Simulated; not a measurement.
`CC[SiH](F)[SiH3]` → `CC[SiH2]F` + `[SiH2]` at 298.15 K and 1 bar (silylene loss).

Program: an electronic-structure code. Geometries: PBE0-D4/def2-TZVP. ΔE: electronic, gas phase. CBS: MP2 limit from def2 TZ/QZ plus the TZ coupled-cluster correction, frozen cores. This one scheme is used for every species. One conformer a species, not always the lowest.

| species | CCSD(T)/CBS energy (Eh) | H − E (kJ/mol) | S (J/(mol·K)) |
| --- | --- | --- | --- |
| `CC[SiH](F)[SiH3]` | -759.53732 | 293.2 | 383.2 |
| `CC[SiH2]F` | -469.26003 | 242.2 | 319.4 |
| `[SiH2]` | -290.19011 | 40.6 | 207.5 |

H − E and S are ideal-gas, rigid-rotor, harmonic terms from PBE0-D4/def2-TZVP, for one conformer and one mirror image of each species. 1 Eh = 2625.50 kJ/mol, R = 8.31446 J/(mol·K).

By hand: ΔE, ΔH, ΔS and ΔG.

ΔE = (-469.26003) + (-290.19011) − (-759.53732) = 0.08718 Eh = 228.9 kJ/mol. Δ(H − E) = 242.2 + 40.6 − 293.2 = -10.4, so ΔH = 218.5 kJ/mol. ΔS = 319.4 + 207.5 − 383.2 = 143.7 J/(mol·K). ΔG = 218.5 − 298.15 × (143.7)/1000 = 175.7 kJ/mol.

By hand: the equilibrium constant, and the temperature at which ΔG would vanish if ΔH and ΔS stayed fixed.

log₁₀ K = −ΔG/(RT ln 10) = -30.8. ΔG = 0 at ΔH/ΔS = 1521 K.

The number of gas molecules changes by +1, which sets the sign of ΔS. A doubt of 5 kJ/mol in ΔE shifts log₁₀ K by 0.9 here. Other conformers and mirror images would add mixing entropy, several J/(mol·K) or more a flexible species. These are equilibria of isolated gas molecules and say nothing of rates. Largest T1 diagnostic: 0.014 (customary marks: 0.02 for closed shells, 0.045 for open ones).

Wall times of runs on species here (3 to 14 atoms): PBE0-D4/def2-TZVP relaxation (3 runs), 1.3 to 33 s each on 2 to 4 threads, plus one NVIDIA H100 GPU for one of the runs; PBE0-D4/def2-TZVP vibrational analysis (3 runs), 0.9 s to 4.4 min each on 2 to 4 threads, plus one NVIDIA H100 GPU for one of the runs. They ran on AMD EPYC 7R13 or Intel Xeon Platinum 8175M (where recorded). Some hosts and some GPUs were shared, so the times are rough. The program was a development build.
